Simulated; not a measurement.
Reactions of `SC[SiH2][SbH2]`.

Calculated with an electronic-structure code (gas phase, PBE0-D4/def2-TZVP geometries, no zero-point term in ΔE). CCSD(T)/CBS adds triple-zeta CCSD(T) − MP2 to the extrapolated MP2 energy (def2 sets, frozen cores). This one scheme is used for every species. Functionals use def2-TZVPP. def2 core potentials past Kr. For I, Sb outer-core shells are correlated without core-valence functions, which leaves a few kJ/mol of doubt a bond. One conformer a species, not always the lowest.

| reaction | r2SCAN-D4 (kcal/mol) | MP2/CBS(def2) (kcal/mol) | PBE0-D4 (kcal/mol) |
| --- | --- | --- | --- |
| `SC[SiH2][SbH2]` + `OBCl` → `SCOBCl` + `[SiH3][SbH2]` | 19.7 | 23.2 | 20.1 |
| `SC[SiH2][SbH2]` + `CC(C)F` → `C[CH](C)[SbH2]` + `F[SiH2]CS` | -27.9 | -34.5 | -26.1 |
| `SC[SiH2][SbH2]` + CH₄ → `CC[SiH2][SbH2]` + H₂S | 1.4 | 1.3 | 0.9 |
| `SC[SiH2][SbH2]` + CH₃SH → `C[S][SbH2]` + `[SiH3]CS` | -0.6 | -1.0 | 0.3 |
| `SC[SiH2][SbH2]` + `BCl` → `Cl[BH][SbH2]` + `[SiH3]CS` | 7.4 | 8.0 | 8.0 |
| `SC[SiH2][SbH2]` + H₂ → `[SiH3]CS` + `[SbH3]` | 5.1 | 8.2 | 5.4 |
| `SC[SiH2][SbH2]` + `CCN` → `CC[NH][SbH2]` + `[SiH3]CS` | 14.2 | 13.2 | 15.9 |
| `SC[SiH2][SbH2]` + `[SiH3]CS` → `[SiH3]CSCS` + `[SiH3][SbH2]` | 10.5 | 10.6 | 10.3 |
| `SC[SiH2][SbH2]` + HI → `[SbH2][I]` + `[SiH3]CS` | -11.9 | -13.3 | -11.3 |

(1) Give the CCSD(T)/CBS values in the same order. (Estimate.)

Largest T1 diagnostic: 0.015, for `Cl[BH][SbH2]`.

Answers

(1) The calculation gave: 20.9, -31.6, 0.5, -0.7, 7.4, 5.4, 13.1, 10.6, -12.5 kcal/mol.

Wall times of runs on species here (2 to 13 atoms): PBE0-D4/def2-TZVPP single point (22 runs), 0.05 to 6 s each; r2SCAN-D4/def2-TZVPP single point (22 runs), 0.2 to 7 s each; CCSD(T)/def2-TZVPP single point (22 runs), 0.1 s to 4.7 min each; PBE0-D4/def2-TZVP vibrational analysis (18 runs), 0.15 s to 2.2 min each. They ran on 2 to 4 threads of various AMD EPYC, Arm Neoverse and Intel Xeon processors (where recorded). Some hosts were shared with other jobs. The program was a development build.
